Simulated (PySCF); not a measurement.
Delta-SCF ions had no search for a lower state. Excitations are Tamm–Dancoff values on a coarser integration grid. The basis has no diffuse functions, so Rydberg states are missing or too high.

# C8H6O2S, SMILES `O=S1(=O)C=c2c(=C1)cccc2` (charge 0, multiplicity 1)

These are PBE-D3(BJ)/def2-TZVP // PBE-D3(BJ)/def2-SVP (PySCF) values and carry that method's errors.

The HOMO comes out as -5.55 eV and the dipole moment is 5.42 D. The HOMO–LUMO gap comes out as 1.45 eV, the LUMO is -4.11 eV and the S1 excitation (TDA) comes out as 2.32 eV. The S1 oscillator strength is 0.038 and the brightest of the four lowest singlets (TDA) is 3.68 eV. The T1 excitation (TDA) comes out as 1.04 eV. The S1–T1 gap (TDA) is 1.28 eV and the vertical ionisation energy (Delta-SCF) is 7.96 eV. The total energy is -856.5258 Ha. The cost comes out as very roughly 16 core-minutes.

Bonds (Å): O1–S2 1.482, S2–O3 1.482, S2–C4 1.796, S2–C11 1.796, C4–C5 1.364, C4–H12 1.097, C5–C6 1.447, C5–C10 1.504, C6–C7 1.369, C6–H13 1.100, C7–C8 1.453, C7–H14 1.100, C8–C9 1.369, C8–H15 1.100, C9–C10 1.447, C9–H16 1.100, C10–C11 1.364, C11–H17 1.097. Angles (°): O1–S2–O3 119.5, O1–S2–C4 110.3, O1–S2–C11 110.3, O3–S2–C4 110.3, O3–S2–C11 110.3, C4–S2–C11 92.7, S2–C4–C5 109.9, S2–C4–H12 120.0, C5–C4–H12 130.0, C4–C5–C6 127.8, C4–C5–C10 113.7, C6–C5–C10 118.6, C5–C6–C7 119.9, C5–C6–H13 118.9, C7–C6–H13 121.2, C6–C7–C8 121.6, C6–C7–H14 119.8, C8–C7–H14 118.6, C7–C8–C9 121.6, C7–C8–H15 118.6, C9–C8–H15 119.8, C8–C9–C10 119.9, C8–C9–H16 121.2, C10–C9–H16 118.9, C5–C10–C9 118.6, C5–C10–C11 113.7, C9–C10–C11 127.8, S2–C11–C10 109.9, S2–C11–H17 120.0, C10–C11–H17 130.0.
